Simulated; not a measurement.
Values are calculated unless marked as measured or tabulated.
Kinetic energies: the exact non-interacting value of the Kohn-Sham orbitals and orbital-free approximations, as 100 (|E| - |E exact|)/|E exact|, negative where the magnitude is too small. Species: As [Ar] 3d10 4s2 4p3; Cm3+ [Rn] 5f7. Level of theory: non-relativistic Kohn-Sham, PBE, spin-polarised, spherical densities, point nucleus (a radial shooting solver on a logarithmic mesh with Libxc functionals). Every spin shell is full or empty, so the densities are truly spherical. Functionals are evaluated on that one density, not self-consistently.

functional            As     Cm3+
exact (hartree)  2234.14  28390.5
Thomas-Fermi       -6.09    -4.34
TF + vW           +41.67   +28.96
TF + vW/9          -0.78    -0.64
TF + vW/5          +3.47    +2.32
revAPBEK           +0.29    +0.19
Perdew 92          -0.77    -0.63
Thakkar            -0.50    -0.81
LKT               +22.52   +14.88
PG1               +17.81   +11.58
DePristo-Kress     -0.12    -0.19
Ernzerhof          -0.42    -0.45

Run times: of two timed runs behind this, the shorter took 0.28 s of wall time and the longer 0.46 s, on one thread (processor not recorded).
